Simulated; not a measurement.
All-electron atom: neutral flerovium in [Rn] 5f14 6d10 7s1 7p2 7d1 (a chosen configuration; the ground configuration is not known). Method: non-relativistic Kohn-Sham, r2SCAN, spin-polarised, spherical densities, point nucleus; open shells are filled with parallel spins first (spin-orbit coupling, left out, can overturn this in heavy ions); meta-GGA in the generalised Kohn-Sham scheme; relativity is left out, which matters for an element this heavy; computed with a radial shooting solver on a logarithmic mesh with Libxc functionals.

Unscreened Slater integrals over Kohn-Sham orbitals (cm^-1). They are taken over the spin-up orbitals.

| integral | value |
|---|---|
| F0(7d,7d) | 27181 |
| F2(7d,7d) | 13311 |
| F4(7d,7d) | 8475.1 |
| F0(7d,7p) | 34933 |
| F2(7d,7p) | 12904 |
| G1(7d,7p) | 11927 |
| G3(7d,7p) | 7342.0 |
| F0(7d,7s) | 35689 |
| G2(7d,7s) | 5998.8 |
| F0(7d,6d) | 37024 |
| F2(7d,6d) | 4866.8 |
| F4(7d,6d) | 1732.9 |
| G0(7d,6d) | 795.25 |
| G2(7d,6d) | 1022.6 |
| G4(7d,6d) | 847.34 |
| F0(7p,7p) | 59138 |
| F2(7p,7p) | 32503 |
| F0(7p,7s) | 63805 |
| G1(7p,7s) | 42736 |
| F0(7p,6d) | 72866 |
| F2(7p,6d) | 22156 |
| G1(7p,6d) | 7206.8 |
| G3(7p,6d) | 6375.4 |
| F0(7s,7s) | 70207 |
| F0(7s,6d) | 84391 |
| G2(7s,6d) | 12420 |
| F0(6d,6d) | 133080 |
| F2(6d,6d) | 71475 |
| F4(6d,6d) | 48352 |

Derived for the open shells (J is the average intra-shell exchange parameter used in DFT+U). 7p: J = F2/5 = 6501 cm^-1. 7d: Racah B = F2/49 - 5 F4/441 = 175.6 cm^-1, C = 35 F4/441 = 672.6 cm^-1, C/B = 3.83, F4/F2 = 0.637, J = (F2 + F4)/14 = 1556 cm^-1.

Cost: the calculation behind this took 0.26 s of wall time on one thread (processor not recorded).
